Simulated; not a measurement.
Species: the tungsten ion W+. Configuration: [Xe] 4f14 5d4 6s1. Calculated with a radial shooting solver on a logarithmic mesh with Libxc functionals: Dirac Kohn-Sham, BLYP, spin-unpolarised, spherical densities, finite nucleus; open shells fill j = l - 1/2 first; Fermi nuclear charge, rms radius 5.3658 fm.

Normalised radial functions P(r) = r R(r) (large component), r in bohr:

```
   r/bohr * 4f7/2 (the largest magnitude, 1.29, reaches the edge; | marks zero)
 0.001455 *
 0.001972 *
 0.002673 *
 0.003623 *
  0.00491 *
 0.006654 *
 0.008946 *
  0.01212 *
  0.01643 *
  0.02227 *
  0.03018 *
   0.0409 |*
  0.05543 |*
  0.07513 |  *
   0.1018 |      *
    0.138 |              *
    0.187 |                          *
   0.2535 |                                        *
   0.3435 |                                                   *
   0.4655 |                                                      *
   0.6309 |                                              *
   0.8551 |                                 *
     1.15 |                   *
    1.558 |         *
    2.112 |   *
    2.862 |*
    3.878 *
    5.256 *
    7.124 *
    9.655 *
```

4f7/2: eigenvalue -38.853 eV, 0 radial nodes, <r> = 0.613 bohr, 90 % of the charge inside 1.02 bohr.

Time and hardware: the run behind this took 0.25 s on one thread (processor not recorded).
